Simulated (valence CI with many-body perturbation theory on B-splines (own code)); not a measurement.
**Energy levels of Th77+**

Computed by valence CI with perturbative core correlation (CI+MBPT): three valence electrons over a frozen Dirac-Fock core [Ne], radial functions for each j: 9 s, 9 p, 8 d, 6 f, 3 g, 1 h, with the one-electron correlation potential Σ1 (screened to all orders), the two-electron term Σ2, the three-electron term Σ3, Breit, model QED; selected single and double excitations, second order for the rest, scaled by the run's own slope (own B-spline code, finite nucleus).

The last digits are not significant, and no measured levels were compared; by estimate large intervals hold to a few tenths of a per cent, small ones and those within an open d or f shell to about a per cent.

Levels 1 to 33 of 33, with energies above the lowest level, (3s^2 3p1/2) J=1/2. "Leading %" is the weight of the configuration and term that name the level; weights of strongly mixed levels are sums over their largest components and can fall short, so below about 35 % the name and the second component can differ from the true leading terms, or belong to a minority configuration. In the jj column 3d3/2^4 stands for four electrons in 3d with j = 3/2. Lifetimes count E1, E2, E3, M1 and M2 decay at the calculated energies, and are blank where another channel may lead or the interval is too uncertain; long ones can be off by a factor of two.

| No. | Configuration | Term | J | E (× 10³ cm⁻¹) | Leading % | g | Lifetime | Leading jj |
| --- | --- | --- | --- | --- | --- | --- | --- | --- |
| 1 | 3s2.3p | 2P° | 1/2 | 0.00 | 100 | 0.636 |  | 3s^2 3p1/2 (100 %) |
| 2 | 3s.3p2 | 4P | 1/2 | 1883.3 | 48 | 2.035 | 14.6 ps | 3s 3p1/2^2 (100 %) |
| 3 | 3s2.3p | 2P° | 3/2 | 7618.1 | 99 | 1.313 | 116 ps | 3s^2 3p3/2 (99 %) |
| 4 | 3s.3p2 | 4P | 3/2 | 9169.5 | 87 | 1.599 | 10.1 ps | 3s 3p1/2 3p3/2 (99 %) |
| 5 | 3s.3p2 | 2D | 5/2 | 9364.6 | 64 | 1.317 | 38.0 ps | 3s 3p1/2 3p3/2 (99 %) |
| 6 | 3s.3p2 | 2D | 3/2 | 9547.6 | 40 | 0.967 | 311 fs | 3s 3p1/2 3p3/2 (73 %) |
| 7 | 3s.3p2 | 2P | 1/2 | 9679.9 | 68 | 1.287 | 58.7 fs | 3s 3p1/2 3p3/2 (100 %) |
| 8 | 3s2.3d | 2D | 3/2 | 10077 | 72 | 0.834 | 42.7 fs | 3s^2 3d3/2 (72 %) |
| 9 | 3s.3p.3d | 4F° | 3/2 | 11318 | 55 | 0.702 | 3.60 ps | 3s 3p1/2 3d3/2 (82 %) |
| 10 | 3p3 | 2P° | 3/2 | 11483 | 30 | 1.067 | 447 fs | 3p1/2^2 3p3/2 (60 %) |
| 11 | 3s.3p.3d | 4F° | 5/2 | 11540 | 38 | 1.001 | 21.4 ps | 3s 3p1/2 3d3/2 (99 %) |
| 12 | 3s2.3d | 2D | 5/2 | 11582 | 98 | 1.183 | 1.28 ps | 3s^2 3d5/2 (98 %) |
| 13 | 3s.3p.3d | 4D° | 1/2 | 11828 | 54 | 0.411 | 76.5 fs | 3s 3p1/2 3d3/2 (100 %) |
| 14 | 3s.3p.3d | 4D° | 3/2 | 11941 | 26 | 1.259 | 44.3 fs | 3s 3p1/2 3d3/2 (79 %) |
| 15 | 3s.3p.3d | 4P° | 5/2 | 13172 | 38 | 1.343 | 1.34 ps | 3s 3p1/2 3d5/2 (100 %) |
| 16 | 3s.3p.3d | 2F° | 7/2 | 13334 | 39 | 1.222 | 1.60 ps | 3s 3p1/2 3d5/2 (100 %) |
| 17 | 3s.3p.3d | 2F° | 5/2 | 13437 | 50 | 1.027 | 1.44 ps | 3s 3p1/2 3d5/2 (99 %) |
| 18 | 3s.3p.3d | 2P° | 3/2 | 13472 | 39 | 1.112 | 638 fs | 3s 3p1/2 3d5/2 (97 %) |
| 19 | 3p2.3d | 2D | 3/2 | 13613 | 43 | 0.773 | 4.15 ps | 3p1/2^2 3d3/2 (99 %) |
| 20 | 3p2.3d | 2D | 5/2 | 15418 | 36 | 1.183 | 1.27 ps | 3p1/2^2 3d5/2 (99 %) |
| 21 | 3s.3p2 | 4P | 5/2 | 16900 | 64 | 1.434 | 245 fs | 3s 3p3/2^2 (100 %) |
| 22 | 3s.3p2 | 2S | 1/2 | 17294 | 67 | 1.942 | 80.8 fs | 3s 3p3/2^2 (99 %) |
| 23 | 3s.3p2 | 2P | 3/2 | 17367 | 58 | 1.182 | 39.7 fs | 3s 3p3/2^2 (99 %) |
| 24 | 3p3 | 2D° | 5/2 | 18901 | 54 | 1.186 | 168 fs | 3p1/2 3p3/2^2 (54 %) |
| 25 | 3p3 | 4S° | 3/2 | 18987 | 46 | 1.423 | 60.7 fs | 3p1/2 3p3/2^2 (84 %) |
| 26 | 3s.3p.3d | 4P° | 1/2 | 19142 | 47 | 1.570 | 81.0 fs | 3s 3p3/2 3d3/2 (61 %) |
| 27 | 3s.3p.3d | 4D° | 3/2 | 19166 | 41 | 1.249 | 63.0 fs | 3s 3p3/2 3d3/2 (91 %) |
| 28 | 3p3 | 2P° | 1/2 | 19202 | 40 | 1.226 | 83.9 fs | 3s 3p3/2 3d3/2 (59 %) |
| 29 | 3s.3p.3d | 2F° | 7/2 | 19236 | 45 | 1.198 | 106 fs | 3s 3p3/2 3d3/2 (98 %) |
| 30 | 3p3 | 2D° | 5/2 | 19252 | 29 | 1.160 | 51.2 fs | 3s 3p3/2 3d3/2 (69 %) |
| 31 | 3s.3p.3d | 2D° | 3/2 | 19553 | 57 | 0.995 | 36.0 fs | 3s 3p3/2 3d3/2 (92 %) |
| 32 | 3s.3p.3d | 2F° | 5/2 | 19664 | 59 | 0.980 | 30.7 fs | 3s 3p3/2 3d3/2 (85 %) |
| 33 | 3s.3p.3d | 2P° | 1/2 | 19742 | 56 | 0.613 | 28.2 fs | 3s 3p3/2 3d3/2 (79 %) |

The ionisation energy to 3s2 1S_0 of the next ion comes out as 10972 eV (NIST: 10970 ± 120 eV (theoretical)). All 33 levels together are meant to be complete up to 20335 × 10³ cm⁻¹.

The calculation behind this needed 17 s (wall time) on one thread of Arm Neoverse V1. The host was shared with other jobs, which can slow a run.
